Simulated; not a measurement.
Values are calculated unless marked as measured or tabulated.
Tl, 81 electrons, occupied as [Hg] 6p1 (the NIST ground configuration).

Level of theory: Dirac Kohn-Sham, LDA (Slater exchange, Perdew-Wang correlation), spin-unpolarised, spherical densities, point nucleus; open shells fill j = l - 1/2 first (a radial shooting solver on a logarithmic mesh with Libxc functionals).

Energy parts (eV):
| part | energy |
|---|---|
| total | -551788.40 |
| kinetic | 639494.98 |
| electron-nucleus | -1394884.34 |
| Hartree | 213691.46 |
| exchange-correlation | -10090.50 |

Orbitals (lengths in bohr, moments of r in powers of bohr; r(max) is where P^2 peaks):
orbital  occ.  eigenvalue (eV)      <r^2>   r(max)
1s1/2       2        -85422.34  0.0003691  0.01003
2s1/2       2        -15197.27   0.005552  0.05838
2p1/2       2        -14590.25   0.003914  0.04280
2p3/2       4        -12526.44   0.005098  0.05041
3s1/2       2        -3626.213    0.03602   0.1643
3p1/2       2        -3352.301    0.03276   0.1531
3p3/2       4        -2893.571    0.03913   0.1685
3d3/2       4        -2440.807    0.02988   0.1309
3d5/2       6        -2342.784    0.03161   0.1351
4s1/2       2        -808.1015     0.1734   0.3695
4p1/2       2        -690.1982     0.1762   0.3672
4p3/2       4        -578.4133     0.2081   0.3987
4d3/2       4        -385.8225     0.2173   0.3903
4d5/2       6        -364.9700     0.2285   0.4000
5s1/2       2        -130.3760     0.8624   0.8079
4f5/2       6        -116.0499     0.2595   0.3552
4f7/2       8        -111.4468     0.2668   0.3597
5p1/2       2         -90.6514     0.9988   0.8488
5p3/2       4         -70.2006      1.213   0.9276
5d3/2       4         -16.4051      2.182    1.096
5d5/2       6         -14.1962      2.384    1.132
6s1/2       2          -9.3993      7.075    2.077
6p1/2       1          -3.0684      13.66    2.624
6p3/2       0          -2.0250      19.09    3.064
7s1/2       0          -0.2917      108.3    7.414

The highest occupied level is 6p1/2 at -3.068 eV. For comparison, the ionisation energy in NIST's Atomic Spectra Database is 6.108 eV (measured). In exact Kohn-Sham theory the highest level is minus the ionisation energy, but local and semilocal functionals leave it too shallow, through self-interaction and a potential that decays too fast; potentials with the right tail come closer.

Beside tabulated values, note that spin-unpolarised runs miss the spin-polarisation part of the exchange energy of open shells.

Time and hardware: the calculation behind this took 0.17 s of wall time on one thread (processor not recorded).
